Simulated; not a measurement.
Rn77+, 9 electrons, occupied as [He] 2s2 2p5 (the NIST ground configuration).

Method: non-relativistic Kohn-Sham, LB94 model potential, spin-polarised, spherical densities, point nucleus; open shells are filled with parallel spins first (spin-orbit coupling, left out, can overturn this in heavy ions); relativity is left out, which matters for an element this heavy; computed with a radial shooting solver on a logarithmic mesh with Libxc functionals.

Energy parts (eV):
part                  energy
kinetic            360974.40
electron-nucleus  -738017.52
Hartree             19657.39
(The LB94 potential has no energy functional, so no total or exchange-correlation energy is given.)

Orbitals (lengths in bohr, moments of r in powers of bohr; <r^-3> diverges for s and p1/2; r(max) is where P^2 peaks):
\begin{tabular}{lrrrrr}
orbital & occ. & eigenvalue (eV) & <1/r> & r(max) & <r^-3> \\ \hline
1s up & 1 & -95282.86 & 85.54 & 0.01167 & - \\
1s down & 1 & -95286.37 & 85.55 & 0.01167 & - \\
2s up & 1 & -22153.29 & 20.61 & 0.06263 & - \\
2s down & 1 & -22127.68 & 20.60 & 0.06264 & - \\
2p up & 3 & -21772.08 & 20.61 & 0.04837 & 23800 \\
2p down & 2 & -21745.69 & 20.61 & 0.04837 & 23800 \\
\end{tabular}

The highest occupied level is 2p down at -21746 eV. The spin density at the nucleus is 4.32 e/bohr^3 (1s -23.16, 2s 27.47). The electron density at the nucleus is 4.469e+05 e/bohr^3. Spin moment in Bohr magnetons: 1. Summed over all electrons, <r^2> = 0.03543 bohr^2, which gives a Langevin (diamagnetic) susceptibility term of -0.0281 x 10^-6 cm^3/mol.

Cost: the calculation behind this took 0.08 s on one thread (processor not recorded).
